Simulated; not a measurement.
The same group exchange along the group O, S, Se.

Isolated molecules relaxed with PBE0-D4/def2-TZVP; ΔE leaves out vibrations. CCSD(T)/CBS is the MP2 limit (def2-TZVPP, def2-QZVPP) plus CCSD(T) − MP2 in def2-TZVPP, frozen cores. This one scheme is used for every species. DFT in def2-TZVPP. For Br, Se outer-core shells are correlated without core-valence functions, which leaves a few kJ/mol of doubt a bond. Scalar relativity is left out up to krypton. One conformer a species, not always the lowest.

| reaction | B2PLYP (eV) | ωB97X-V (eV) |
| --- | --- | --- |
| `NBO` + `CBr` → `NBCBr` + H₂O | 1.12 | 1.08 |
| `NBS` + `CBr` → `NBCBr` + H₂S | 0.56 | 0.54 |
| `NB[SeH]` + `CBr` → `NBCBr` + H₂Se | 0.50 | 0.47 |

Task: Give the CCSD(T)/CBS values in the same order. (Estimate.)

Result: Computed: 0.99, 0.51, 0.48 eV.

Largest T1 diagnostic: 0.012, for `NBS`.

Wall times of runs on species here: PBE0-D4/def2-TZVP vibrational analysis (8 runs), 0.8 to 86 s each. They ran on 2 to 4 threads of AMD EPYC 7R13 or Arm Neoverse V1 (where recorded). Some shared hosts; development build.
